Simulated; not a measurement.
## Errors in the atomisation enthalpy at 298 K

10 molecules holding Si, Ge, B, Al, Ga, P or As; the atomisation enthalpy at 298 K in kJ/mol, computed less measured. Shapes, held fixed at every level: PBE0-D4/def2-TZVP. Flexible molecules stand in one conformer, not always the lowest. Thermal terms are harmonic and unscaled (PBE0-D4/def2-TZVP); the spin-orbit lowering of the free atoms is taken from their spectra. Programs: an electronic-structure code. Measured values: CRC Handbook of Chemistry and Physics, NIST-JANAF tables.

Levels: A = HF/def2-SVP; B = r2SCAN-D4/def2-TZVPP; C = wB97X-V/def2-TZVPP; D = CCSD(T)/CBS estimate.

```json
{"molecule": "AlClF2 (SMILES [F][Al]([F])[Cl])", "from tabulated heats": "1609", "A": "-412", "B": "+1", "C": "-13", "D": "+10"}
{"molecule": "B(BO)O (diboron dioxide)", "from tabulated heats": "2095", "A": "-581", "B": "+26", "C": "-12", "D": "-15"}
{"molecule": "BCl2F (dichlorofluoroborane)", "from tabulated heats": "1537", "A": "-350", "B": "+30", "C": "+1", "D": "-9"}
{"molecule": "SiH3Cl (chlorosilane)", "from tabulated heats": "1367", "A": "-336", "B": "-3", "C": "+10", "D": "+5"}
{"molecule": "SiF4 (silicon tetrafluoride)", "from tabulated heats": "2382", "A": "-726", "B": "-26", "C": "-36", "D": "-2"}
{"molecule": "SiH4 (silane)", "from tabulated heats": "1288", "A": "-289", "B": "-1", "C": "+19", "D": "+14"}
{"molecule": "B(BCl2)Cl2", "from tabulated heats": "2115", "A": "-477", "B": "+53", "C": "+4", "D": "-26"}
{"molecule": "PF5 (pentafluorophosphorane)", "from tabulated heats": "2308", "A": "-979", "B": "-10", "C": "-10", "D": "-6"}
{"molecule": "PH2(PH2) (diphosphine)", "from tabulated heats": "1484", "A": "-542", "B": "-5", "C": "+39", "D": "-5"}
{"molecule": "Si(CH3)F3 (methyltrifluorosilane)", "from tabulated heats": "3292", "A": "-851", "B": "+36", "C": "+30", "D": "+48"}
```

Problem. Sum up the errors.

Solution. 
| level | kind | mean error | mean absolute error | worst case |
| --- | --- | --- | --- | --- |
| HF/def2-SVP | Hartree–Fock | -554.3 | 554.3 | PF5 |
| r2SCAN-D4/def2-TZVPP | meta-GGA | +10.1 | 19.1 | B(BCl2)Cl2 |
| wB97X-V/def2-TZVPP | range-separated hybrid | +3.2 | 17.4 | PH2(PH2) |
| CCSD(T)/CBS estimate | coupled cluster or CI | +1.4 | 14.0 | Si(CH3)F3 |

On this set CCSD(T)/CBS estimate has the smallest mean absolute error and HF/def2-SVP the largest. HF/def2-SVP is too low in 10 of 10. The heats of AlClF2 (SMILES [F][Al]([F])[Cl]), SiH3Cl (chlorosilane), PF5 (pentafluorophosphorane), PH2(PH2) (diphosphine) come from older tables and can be uncertain by 10 kJ/mol or more. Heats of the atoms come from ATcT where it has them, that of boron, 570 kJ/mol, from recent work. The levels differ in basis as well as in method. With so many references in doubt the order of the levels isn't settled. The tabulated values of B(BO)O, BCl2F, B(BCl2)Cl2, Si(CH3)F3 are in doubt (older tables, estimates, or at odds with other calculations) and kept here. Over the 6 molecules whose values aren't doubted the mean absolute errors are A 547.3; B 7.7; C 21.2; D 7.0. For HF/def2-SVP the error tends to grow with the atomisation enthalpy. Hartree–Fock lacks correlation and underbinds. T1 is large for B(BO)O (0.022), so single-reference values are less sure there. The CBS estimate extrapolates MP2 from def2-TZVPP and def2-QZVPP and adds CCSD(T) − MP2 in the triple-zeta set, cores frozen. The set is small.

Wall time of the runs: CCSD(T)/def2-SVP single point (10 runs, 4 to 8 atoms), 0.15 to 2.7 s each; r2SCAN-D4/def2-TZVPP single point (10 runs, 4 to 8 atoms), 1.1 to 6 s each; wB97X-V/def2-TZVPP single point (10 runs, 4 to 8 atoms), 1.6 to 10 s each; CCSD(T)/def2-TZVPP single point (10 runs, 4 to 8 atoms), 1 to 44 s each; MP2/def2-QZVPP single point (4 runs, 5 to 8 atoms), 5.5 to 21 s each; PBE0-D4/def2-TZVP vibrational analysis (10 runs, 4 to 8 atoms), 9 to 71 s each; CCSD(T)/def2-QZVPP single point (6 runs, 4 to 6 atoms), 12 to 47 s each. They ran on 2 to 4 threads of Arm Neoverse V1 or Arm Neoverse V2 (where recorded). Each time covers all that its run computed. Some hosts were shared with other jobs. The program was a development build.
